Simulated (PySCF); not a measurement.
## A series of derivatives of [SiH3]C1C=CO[SiH2]1

Parent skeleton `[SiH3:1][CH:2]1[CH:3]=[CH:4][O:5][SiH2:6]1`; one hydrogen on atom 2 is replaced by X. Hydrogens on one atom are averaged.

Non-relativistic Hamiltonian, one conformer, one averaged value for each set of equivalent atoms, in vacuum. GFN2-xTB geometry; σ from GIAO-PBE0/pcSseg-1; PySCF 2.14.

References, each an isolated molecule treated in the same way: ²⁹Si (σref 349.16), ¹³C (σref 186.93), ¹H (σref 31.72) vs TMS; ¹⁷O (σref 336.08) vs H2O.

Q: Order these by the shift of H(C3), most shielded first.
A. X = OSiH3
B. X = cPr
C. X = N(SiH3)2

A: B (5.28 ppm), A (5.83 ppm), C (6.07 ppm).

Q: Order these by the shift of O5, most shielded first.
A. X = OSiH3
B. X = N(SiH3)2
C. X = cPr

A: C (105.4 ppm), A (116.2 ppm), B (122.2 ppm).

Experimental scales use liquid or dissolved standards, which lie at an offset from isolated H2O (liquid H2O: subtract about 36 ppm).

Run times: 3 timed runs behind this (PBE0/pcSseg-1 NMR shielding; inputs of 18 to 22 atoms) took 74 s to 2.1 min of wall time each, on one thread of Arm Neoverse N1. The hosts were shared, so the times are rough.
